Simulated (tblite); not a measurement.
C₇H₉OSSe (charge -1).
Numbering: `[C-:1]#[C:2][CH2:3][C:4]1([S@@:5]([CH3:6])=[O:7])[CH2:8][Se:9][CH2:10]1` (hydrogens: H11, H12 on C3; H13, H14, H15 on C6; H16, H17 on C8; H18, H19 on C10)
Bond orders are those of one Lewis drawing.

Computed with GFN2-xTB (tblite), gas phase: L-BFGS steps from a force-field or distance-geometry start until the largest atomic force falls under 0.01 eV/Å.

Step 8: E = -818.8043 eV
```
atom  x, y, z in Å  |  force x, y, z in eV/Å
C1      2.5129    1.7268    1.9159   -0.063  -0.036   0.031
C2      1.8938    1.2210    0.9929   -0.096   0.003  -0.139
C3      1.2423    0.7470   -0.2548   -0.059  -0.106  -0.066
C4      0.2989   -0.4101    0.0207    0.140  -0.121  -0.180
S5     -0.9617    0.0894    1.2993    0.058  -0.019   0.146
C6     -1.9119    1.4208    0.4184   -0.067   0.086  -0.077
O7     -1.9234   -1.0282    1.3389   -0.014  -0.045   0.013
C8     -0.3379   -1.0231   -1.2158   -0.045   0.065  -0.003
Se9     0.4650   -2.8625   -0.9197    0.001   0.103  -0.017
C10     1.0332   -1.6395    0.5748   -0.017   0.205   0.107
H11     1.9950    0.3799   -0.9777    0.044   0.048   0.083
H12     0.6934    1.5532   -0.7730   -0.003   0.060   0.128
H13    -1.3180    2.3255    0.3563    0.074  -0.080   0.005
H14    -2.2407    1.0903   -0.5608    0.141  -0.055  -0.073
H15    -2.7964    1.6005    1.0280    0.133  -0.026   0.038
H16     0.0112   -0.5877   -2.1567   -0.056  -0.063   0.038
H17    -1.4267   -1.0639   -1.1991   -0.039  -0.054   0.020
H18     0.6444   -2.0014    1.5252   -0.077  -0.017  -0.006
H19     2.1168   -1.5288    0.6472   -0.057   0.051  -0.048
```

Step 9: E = -818.8116 eV
```
atom  x, y, z in Å  |  force x, y, z in eV/Å
C1      2.5092    1.7275    1.9143   -0.138  -0.100  -0.053
C2      1.8835    1.2137    0.9977   -0.009   0.067  -0.042
C3      1.2361    0.7436   -0.2539    0.007  -0.031  -0.069
C4      0.2984   -0.4144    0.0144    0.077  -0.009  -0.085
S5     -0.9554    0.0864    1.2963    0.031   0.003   0.153
C6     -1.9048    1.4205    0.4147    0.004  -0.010  -0.027
O7     -1.9192   -1.0298    1.3408   -0.010  -0.030   0.004
C8     -0.3425   -1.0241   -1.2188   -0.039   0.040   0.009
Se9     0.4650   -2.8533   -0.9175    0.011  -0.031  -0.074
C10     1.0344   -1.6369    0.5744   -0.036   0.206   0.105
H11     1.9925    0.3812   -0.9736    0.069   0.045   0.046
H12     0.6912    1.5543   -0.7683   -0.020   0.052   0.107
H13    -1.3094    2.3222    0.3541    0.089  -0.033   0.007
H14    -2.2302    1.0874   -0.5626    0.106  -0.057  -0.119
H15    -2.7844    1.5932    1.0287    0.057   0.013   0.053
H16    -0.0005   -0.5885   -2.1605   -0.016  -0.043  -0.002
H17    -1.4303   -1.0614   -1.1994   -0.077  -0.076   0.036
H18     0.6405   -1.9926    1.5246   -0.077  -0.044   0.012
H19     2.1161   -1.5199    0.6546   -0.031   0.036  -0.062
```

Step 10: E = -818.8169 eV
```
atom  x, y, z in Å  |  force x, y, z in eV/Å
C1      2.5042    1.7260    1.9128   -0.152  -0.108  -0.058
C2      1.8759    1.2099    0.9986    0.026   0.073   0.006
C3      1.2321    0.7408   -0.2547    0.052   0.052  -0.055
C4      0.2992   -0.4173    0.0089   -0.025   0.099   0.029
S5     -0.9509    0.0842    1.2965    0.000   0.015   0.095
C6     -1.9000    1.4202    0.4117    0.069  -0.083   0.012
O7     -1.9165   -1.0313    1.3425    0.009  -0.006   0.006
C8     -0.3464   -1.0243   -1.2206   -0.037   0.002   0.017
Se9     0.4652   -2.8468   -0.9171    0.023  -0.114  -0.094
C10     1.0346   -1.6317    0.5763   -0.042   0.122   0.062
H11     1.9927    0.3831   -0.9700    0.083   0.039  -0.003
H12     0.6895    1.5562   -0.7627   -0.033   0.041   0.066
H13    -1.3019    2.3192    0.3527    0.088  -0.009   0.006
H14    -2.2207    1.0843   -0.5661    0.082  -0.046  -0.105
H15    -2.7754    1.5888    1.0305    0.008   0.037   0.038
H16    -0.0086   -0.5900   -2.1630    0.004  -0.021  -0.036
H17    -1.4340   -1.0614   -1.1987   -0.085  -0.082   0.047
H18     0.6361   -1.9876    1.5242   -0.067  -0.042   0.019
H19     2.1150   -1.5132    0.6580   -0.003   0.031  -0.052
```

**Question.** Estimate the geometry and energy of step 11. (The exact step hangs on the optimiser's Hessian estimate; all steps are aligned on step 10, rigid shifts and turns removed.)

**Answer.** E = -818.8216 eV, largest force 0.215 eV/Å
```
atom  x, y, z in Å  |  force x, y, z in eV/Å
C1      2.4975    1.7231    1.9116   -0.122  -0.078  -0.008
C2      1.8692    1.2078    0.9977    0.030   0.048   0.021
C3      1.2296    0.7394   -0.2566    0.065   0.108  -0.036
C4      0.2994   -0.4178    0.0048   -0.108   0.154   0.105
S5     -0.9473    0.0825    1.2985   -0.026   0.020   0.022
C6     -1.8951    1.4187    0.4092    0.102  -0.106   0.034
O7     -1.9140   -1.0327    1.3441    0.028   0.015   0.013
C8     -0.3505   -1.0244   -1.2217   -0.034  -0.025   0.023
Se9     0.4659   -2.8430   -0.9186    0.033  -0.139  -0.081
C10     1.0340   -1.6251    0.5791   -0.039   0.009   0.003
H11     1.9949    0.3857   -0.9669    0.080   0.036  -0.048
H12     0.6876    1.5587   -0.7563   -0.038   0.038   0.009
H13    -1.2939    2.3162    0.3518    0.071  -0.014   0.006
H14    -2.2107    1.0807   -0.5708    0.069  -0.025  -0.047
H15    -2.7674    1.5859    1.0327   -0.009   0.047  -0.006
H16    -0.0153   -0.5919   -2.1654    0.005  -0.009  -0.042
H17    -1.4386   -1.0632   -1.1971   -0.065  -0.081   0.053
H18     0.6310   -1.9844    1.5243   -0.047  -0.026   0.011
H19     2.1139   -1.5070    0.6595    0.007   0.028  -0.032
```

The energy changes by -0.0047 eV. The first-order estimate −F·Δx gives -0.0064 eV and the mean of the old and new forces, exact on a quadratic surface, -0.0047 eV. The step makes an angle of 60° with the force vector and moves no atom by more than 0.012 Å.

What follows is the cost of the whole relaxation. On one thread of an Arm Neoverse V1, on a shared host, this took 1.1 s.
